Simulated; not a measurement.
Consider the isomerisation: `[CH3][GeH2]/[N]=C\O` → `C[N]1[CH2][GeH]1[OH]`.

Computed with an electronic-structure code on PBE0-D4/def2-TZVP structures; ΔE is electronic, products minus reactants. CBS: MP2 limit from def2 TZ/QZ plus the TZ coupled-cluster correction, frozen cores. For Ge outer-core shells are correlated without core-valence functions, which leaves a few kJ/mol of doubt a bond. Scalar relativity is left out up to krypton. Each species was taken in one conformer, which may not be the lowest.

`[CH3][GeH2]/[N]=C\O`:

```xyz
12

C     0.487   -0.334    1.984
Ge    0.791    0.246    0.157
N    -0.826    0.861   -0.496
C    -1.388    0.467   -1.546
O    -0.987   -0.451   -2.449
H     0.050    0.486    2.554
H    -0.204   -1.177    1.997
H     1.424   -0.636    2.454
H     1.358   -0.933   -0.693
H     1.784    1.416    0.069
H    -2.354    0.872   -1.861
H    -0.136   -0.816   -2.169
```

`C[N]1[CH2][GeH]1[OH]`:

```xyz
12

C     0.600   -0.544    1.509
N    -0.260   -0.229    0.399
C     0.024   -0.876   -0.906
Ge   -0.137    1.032   -0.928
O    -1.630    1.926   -1.235
H     0.385   -1.554    1.878
H     1.674   -0.506    1.264
H     0.416    0.155    2.327
H    -0.746   -1.549   -1.280
H     1.034   -1.278   -1.038
H     1.030    2.000   -1.061
H    -2.391    1.424   -0.928
```

| level | ΔE (kJ/mol) |
| --- | --- |
| SCS-MP2/def2-TZVPP | 93.4 |
| MP2/def2-QZVPP | 83.3 |

What does CCSD(T)/CBS give? (Best estimate.)

The program gave: +89.9 kJ/mol. The listed levels differ from it by 3.5, -6.6 kJ/mol.

Largest T1 diagnostic among the species: 0.013.

In def2-TZVPP, CCSD(T) changes the Hartree–Fock value by −28.0 kJ/mol (the triples alone add −1.1 kJ/mol) and MP2 changes it by −37.5 kJ/mol.

CCSD(T)/CBS has its own doubt, a few kJ/mol and more with outer-core shells, so smaller differences from it don't rank the levels.

Wall-clock times of runs on species here (12 atoms): PBE0-D4/def2-TZVPP single point (2 runs), 3.9 to 6.5 s each; MP2/def2-QZVPP single point (2 runs), 45 s each; PBE0-D4/def2-TZVP relaxation (2 runs), 45 to 56 s each; CCSD(T)/def2-TZVPP single point (2 runs), 4.6 to 6.6 min each. They ran on 4 threads of Arm Neoverse V1 or Intel Xeon Platinum 8175M. The hosts were shared, so the times are rough. The program was a development build.
